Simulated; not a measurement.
The numbers below are computed, except where a source is named.
Problem. Valence configurations of Lr (all share [Rn]). Level of theory: scalar-relativistic Kohn-Sham, PBE, spin-polarised, spherical densities, point nucleus; open shells are filled with parallel spins first (spin-orbit coupling, left out, can overturn this in heavy ions) (a radial shooting solver on a logarithmic mesh with Libxc functionals). Order these by energy: 5f14 6d0.5 7s1.5 7p1; 5f13 6d1 7s2 7p1; 5f14 6d1 7s1 7p1; 5f14 7s1.5 7p1.5; 5f14 7s1 7p2; 5f14 7p3; 5f14 7s2 7p1; 5f12 6d3 7s1 7p1; 5f13 6d3 7s1; 5f13 7s2 7p2.

Solution. From the lowest, in eV above it: 5f14 7s2 7p1 0.000; 5f14 6d0.5 7s1.5 7p1 1.537; 5f14 7s1.5 7p1.5 2.046; 5f14 6d1 7s1 7p1 2.864; 5f14 7s1 7p2 4.008; 5f14 7p3 9.140; 5f13 6d1 7s2 7p1 13.007; 5f13 6d3 7s1 13.373; 5f13 7s2 7p2 15.625; 5f12 6d3 7s1 7p1 30.033. NIST lists [Rn] 5f14 7s2 7p1 as the ground configuration; this level of theory agrees among the configurations tried. The energies are those of spherical high-spin densities, not of single terms.

Timing: 10 timed runs behind this took 0.38 to 0.42 s of wall time each (median 0.4 s), on one thread (processor not recorded).
